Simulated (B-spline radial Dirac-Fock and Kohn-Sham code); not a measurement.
3d3/2 emission of Hs²⁺

System: hassium as Hs²⁺, [Rn] 5f14 6d5 7s1 (predicted ground configuration).

Model: a relativistic independent-particle model: LDA orbitals of the hole state, radiative multipoles to third order, Auger rates from the Coulomb interaction with a continuum orbital, Dirac-Fock energies. Program: a radial finite-basis atomic code.

```csv
line,multipole,energy (eV),rate (s⁻¹),share (%)
Mζ2,E1,3555.4,3.21e+13,4.03
M4-N3,E1,4150.3,2.17e+12,0.272
Mβ,E1,5089.4,6.53e+14,81.9
M4-O2,E1,5394.3,8.24e+12,1.03
M4-O3,E1,5556.4,5.69e+11,0.0713
M4-P2,E1,5881.0,1.65e+12,0.207
M4-O6,E1,5908.7,9.95e+13,12.5
```

The listed lines hold 99.9 % of the radiative rate. The radiative width is 0.525 eV in the length form and 0.529 eV in the velocity form; the two differ because the transition energies are not eigenvalue differences of the potential that gave the orbitals.

Values without a named source are computed, but for edge energies of neutral atoms, which are taken from tables.
